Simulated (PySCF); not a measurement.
Intended: Sb (SMILES [Sb-]), charge -1, triplet (all electrons, no relativity) (in this run its highest filled SCF level lies above zero, so its values depend strongly on the basis, on diffuse functions most of all), HF/STO-3G (PySCF).

The PySCF input:
```python
from pyscf import gto, scf

mol = gto.M(
    atom='''
Sb    0.000000    0.000000    0.000000
''',
    basis='sto-3g',
    charge=0,
    spin=2,
    verbose=4,
)

mf = scf.UHF(mol)
mf.kernel()
mf.analyze()
```

The log (banner, timings and long lists left out):

```
Traceback (most recent call last):
  File "input.py", line 3, in <module>
  File "site-packages/pyscf/gto/mole.py", line 119, in M
  File "site-packages/pyscf/gto/mole.py", line 2604, in build
  File "site-packages/pyscf/gto/mole.py", line 2392, in nelec
RuntimeError: Electron number 51 and spin 2 are not consistent
Note mol.spin = 2S = Nalpha - Nbeta, not 2S+1
```

Question: What went wrong, and how is it mended?

Answer: The charge was typed as 0. The program stops before any SCF cycle: `RuntimeError: Electron number 51 and spin 2 are not consistent`. Mend: charge=-1.
```diff
     basis='sto-3g',
-    charge=0,
+    charge=-1,
     spin=2,
```
The mended run converges to -6251.15600 Eh.
